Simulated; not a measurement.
Start from `[CH3][Ti-]1([OH])([OH])[O]C=CC=[O+]1` and change one atom or group to get `[CH3][Ti-]1([OH])([Cl])[O]C=CC=[O+]1`.

PBE0-D4/def2-TZVP geometries, multiplicity 1. Each molecule was computed in one conformer, which needn't be the lowest.

Scalar relativity is left out up to krypton.

```tsv
property	`[CH3][Ti-]1([OH])([OH])[O]C=CC=[O+]1`
size of the dipole moment (PBE/def2-TZVPP) / D	3.20
HOMO energy (PBE/def2-TZVPP) / eV	-5.91
HOMO–LUMO gap (B3LYP/def2-TZVPP) / eV	4.75
LUMO energy (PBE/def2-TZVPP) / eV	-2.99
size of the dipole moment (ωB97M-V/def2-TZVPP) / D	3.46
size of the dipole moment (B3LYP/def2-TZVPP) / D	3.45
```

Question: What does the change do to each property? (Estimate.)

Answer: the program gave:
| property | `[CH3][Ti-]1([OH])([Cl])[O]C=CC=[O+]1` | shift |
| --- | --- | --- |
| size of the dipole moment (PBE/def2-TZVPP) / D | 3.85 | 0.65 |
| HOMO energy (PBE/def2-TZVPP) / eV | -6.24 | -0.33 |
| HOMO–LUMO gap (B3LYP/def2-TZVPP) / eV | 4.66 | -0.09 |
| LUMO energy (PBE/def2-TZVPP) / eV | -3.44 | -0.45 |
| size of the dipole moment (ωB97M-V/def2-TZVPP) / D | 4.22 | 0.76 |
| size of the dipole moment (B3LYP/def2-TZVPP) / D | 4.14 | 0.69 |

With PBE0 the HOMO falls by 0.34 eV and the LUMO falls by 0.43 eV, so the gap narrows by about 0.09 eV. PBE moves the HOMO by -0.33 eV and ωB97M-V by -0.30 eV. Dipoles are sizes alone; their direction can turn.

Positive LUMOs are unbound, so they and the gaps depend on the basis.

B3LYP here is the variant with VWN-RPA as its local correlation; programs differ in this.

Wall times of runs on species here (16 to 17 atoms): PBE0-D4/def2-TZVPP single point (2 runs), 2.9 to 5.5 s each; B97M-V/def2-TZVPP single point (2 runs), 6 to 7 s each; wB97M-V/def2-TZVPP single point (2 runs), 7.5 to 10 s each; PBE0-D4/def2-TZVP relaxation (2 runs), 36 to 43 s each; PBE0-D4/def2-TZVP vibrational analysis, 5 min. They ran on one NVIDIA H100 GPU, with 4 threads of AMD EPYC 7R13. The hosts and some GPUs were shared, so the times are rough. The program was a development build.
